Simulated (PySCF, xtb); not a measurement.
Acid–base and redox partners of C1CCO1. All species are isolated molecules in the gas phase. Strings in code marks are SMILES.

Quantity: electronic energy of isomers of C3H5O, doublet states, relative to `[CH]1CCO1`, in kJ/mol.

Level 1: PBE-D3(BJ)/def2-TZVP // B3LYP-D3(BJ)/def2-TZVP (PySCF)
Level 2: TPSSh-D3(BJ)/def2-TZVP // B3LYP-D3(BJ)/def2-TZVP (PySCF)
Level 3: GFN2-xTB (xtb)

| species | level 2 | level 3 |
|---|---|---|
| `[CH]1COC1` | 28.45 | 30.64 |

What does level 1 give for each?


- `[CH]1COC1`: 31.12
